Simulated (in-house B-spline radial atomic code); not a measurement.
Spin-orbit splittings of orbital energies (j = l + 1/2 less j = l - 1/2) and ratios of mean radii (lower j over upper j) along the 80-electron series, configuration [Xe] 4f14 5d10 6s2. Computed with a B-spline radial code for spherical atoms: Dirac-Hartree-Fock, average of the configuration, finite nuclei.

```json
{"ion": "Hg", "Z": "80", "splitting of 5d (eV)": "2.0522", "radius ratio of 5d": "0.95492", "splitting of 4d (eV)": "20.25", "radius ratio of 4d": "0.9759", "splitting of 4f (eV)": "4.3865", "radius ratio of 4f": "0.98669"}
{"ion": "Tl+", "Z": "81", "splitting of 5d (eV)": "2.392", "radius ratio of 5d": "0.96107", "splitting of 4d (eV)": "21.688", "radius ratio of 4d": "0.97549", "splitting of 4f (eV)": "4.7889", "radius ratio of 4f": "0.98667"}
{"ion": "Pb2+", "Z": "82", "splitting of 5d (eV)": "?", "radius ratio of 5d": "?", "splitting of 4d (eV)": "?", "radius ratio of 4d": "?", "splitting of 4f (eV)": "?", "radius ratio of 4f": "?"}
{"ion": "Bi3+", "Z": "83", "splitting of 5d (eV)": "3.2083", "radius ratio of 5d": "0.96691", "splitting of 4d (eV)": "24.818", "radius ratio of 4d": "0.97464", "splitting of 4f (eV)": "5.6759", "radius ratio of 4f": "0.98656"}
{"ion": "Po4+", "Z": "84", "splitting of 5d (eV)": "?", "radius ratio of 5d": "?", "splitting of 4d (eV)": "?", "radius ratio of 4d": "?", "splitting of 4f (eV)": "?", "radius ratio of 4f": "?"}
{"ion": "At5+", "Z": "85", "splitting of 5d (eV)": "4.1792", "radius ratio of 5d": "0.96956", "splitting of 4d (eV)": "28.303", "radius ratio of 4d": "0.97376", "splitting of 4f (eV)": "6.6793", "radius ratio of 4f": "0.98637"}
{"ion": "Rn6+", "Z": "86", "splitting of 5d (eV)": "4.7217", "radius ratio of 5d": "0.97035", "splitting of 4d (eV)": "30.187", "radius ratio of 4d": "0.97331", "splitting of 4f (eV)": "7.2274", "radius ratio of 4f": "0.98625"}
```

**Question.** Fill in the row of Pb2+.

**Answer.** splitting of 5d (eV): 2.7798; radius ratio of 5d: 0.96463; splitting of 4d (eV): 23.21; radius ratio of 4d: 0.97507; splitting of 4f (eV): 5.2184; radius ratio of 4f: 0.98662.

**Question.** Fill in the row of Po4+.

**Answer.** splitting of 5d (eV): 3.6749; radius ratio of 5d: 0.96847; splitting of 4d (eV): 26.514; radius ratio of 4d: 0.97421; splitting of 4f (eV): 6.1626; radius ratio of 4f: 0.98647.

**Question.** With what power of Z does the column «splitting of 5d (eV)» change over this range?

**Answer.** A fit of the logarithm of its size against log Z from Z = 80 to 86 has slope 11.55. An unscreened hydrogenic electron would give 4 at low Z; screening and relativity both raise the apparent power.

Cost: 7 timed runs behind this took 1.6 to 2.4 s of wall time each (median 1.9 s), on one thread (processor not recorded).
